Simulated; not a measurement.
Values are calculated unless marked as measured or tabulated.
Coulomb parameter of the 6d shell of neutral hassium in the model configuration [Rn] 5f14 6d7 7s1, as a second difference U = [E(n + 0.5) + E(n - 0.5) - 2 E(n)] / (0.5)^2 with all orbitals relaxed. "Bare": the charge of the atom changes with n. "Screened": the 7s shell takes up the change at fixed total charge, which measures U(6d,6d) + U(7s,7s) - 2 U(6d,7s). Code: a radial shooting solver on a logarithmic mesh with Libxc functionals. Model: scalar-relativistic Kohn-Sham, LDA (Slater exchange, Perdew-Wang correlation), spin-unpolarised, spherical densities, finite nucleus; Fermi nuclear charge, rms radius 5.97 fm (estimated from 0.836 A^(1/3) + 0.57 fm).

| case | configuration | E - E(n) (eV) |
|---|---|---|
| start | [Rn] 5f14 6d7 7s1 | 0.000 |
| bare +0.5 | [Rn] 5f14 6d7.5 7s1 | -1.384 |
| bare -0.5 | [Rn] 5f14 6d6.5 7s1 | 3.338 |
| screened +0.5 | [Rn] 5f14 6d7.5 7s0.5 | 1.468 |
| screened -0.5 | [Rn] 5f14 6d6.5 7s1.5 | -1.390 |

U(bare) = 7.815 eV, U(screened by 7s) = 0.312 eV, against the Slater integral F0(6d,6d) = 11.591 eV with frozen orbitals. The step up makes a negative ion, whose loosely bound charge lowers the bare value.

Timing: 5 timed runs behind this took 0.2 to 0.23 s of wall time each (median 0.21 s), on one thread (processor not recorded).
